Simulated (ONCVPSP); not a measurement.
## PBE ONCV dataset for osmium (Os), non-relativistic all-electron reference.

Input for ONCVPSP 4.0.1:

```
# ATOM AND REFERENCE CONFIGURATION
# atsym  z   nc   nv     iexc    psfile
  Os 76.00   10    4        4      upf
#
#   n    l    f
    1    0    2.00
    2    0    2.00
    2    1    6.00
    3    0    2.00
    3    1    6.00
    3    2   10.00
    4    0    2.00
    4    1    6.00
    4    2   10.00
    4    3   14.00
    5    0    2.00
    5    1    6.00
    5    2    6.00
    6    0    1.50
#
# PSEUDOPOTENTIAL AND OPTIMIZATION
# lmax
    3
#
#   l,   rc,      ep,       ncon, nbas, qcut
    0    1.90    0.00    5    9    6.30
    1    1.85    0.00    5   10    6.90
    2    2.00    0.00    5    9    9.10
    3    1.60    0.10    4    9    6.30
#
# LOCAL POTENTIAL
# lloc, lpopt,  rc(5),   dvloc0
    2    5    2.00    0.00
#
# VANDERBILT-KLEINMAN-BYLANDER PROJECTORs
# l, nproj, debl
    0    2    1.80
    1    2    1.30
    2    0    1.40
    3    1    2.40
#
# MODEL CORE CHARGE
# icmod, fcfact, rcfact
    1    0.25    0.00
#
# LOG DERIVATIVE ANALYSIS
# epsh1, epsh2, depsh
   -4.00    5.00    0.02
#
# OUTPUT GRID
# rlmax, drl
    6.00    0.01
#
# TEST CONFIGURATIONS
# ncnf
    4
# nvcnf
#   n    l    f
    4
    5    0    2.00
    5    1    6.00
    5    2    6.00
    6    0    2.00
#
    4
    5    0    2.00
    5    1    6.00
    5    2    6.00
    6    0    1.00
#
    4
    5    0    2.00
    5    1    6.00
    5    2    6.00
    6    0    0.00
#
    4
    5    0    2.00
    5    1    6.00
    5    2    7.00
    6    0    0.00
#
```

Command:

```bash
oncvpspnr.x < Os.dat > Os.out
```

Output (shortened: citation, most of the input echo, consistency checks and plot data are left out):

```
ONCVPSP  (Optimized Norm-Conservinng Vanderbilt PSeudopotential)
scalar-relativistic version 4.0.1

test_data: rc < rc(lloc) for l = 0.  Not allowed.
test_data: rc < rc(lloc) for l = 1.  Not allowed.
test_data: rc < rc(lloc) for l = 3.  Not allowed.
ERROR: test_data found   3 ERROR; stopping
```

oncvpspnr.x prints “scalar-relativistic version” in its banner although the run is non-relativistic.

The run stopped because the input breaks a rule of the program: no channel may have a smaller radius than the local channel.

The run took about 0.01 s on one core of a shared server CPU.
